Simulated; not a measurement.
Values are calculated unless marked as measured or tabulated.
Task: Ionisation of Cm, [Rn] 5f7 6d1 7s2, to Cm+, [Rn] 5f7 7s2, under several functionals. Scalar-relativistic Kohn-Sham, spin-polarised, spherical densities, point nucleus; open shells are filled with parallel spins first (spin-orbit coupling, left out, can overturn this in heavy ions); a radial shooting solver on a logarithmic mesh with Libxc functionals. The NIST Atomic Spectra Database gives 5.992 eV (measured). Rank these functionals by the error of their Delta-SCF ionisation energy: exchange-only B88; SOGGA; BP86; PBE; BLYP; revPBE.

Result: From best to worst: BP86 5.791 eV (-0.202); PBE 5.655 eV (-0.337); SOGGA 5.616 eV (-0.376); revPBE 5.595 eV (-0.397); BLYP 5.450 eV (-0.542); exchange-only B88 4.960 eV (-1.032). Open shells are spherical and high-spin; term and fine-structure splittings are not resolved. Spin-orbit splitting is averaged out at the scalar-relativistic level.

Cost: 12 timed runs behind this needed 0.32 to 0.36 s of wall time each (median 0.34 s), on one thread (processor not recorded).
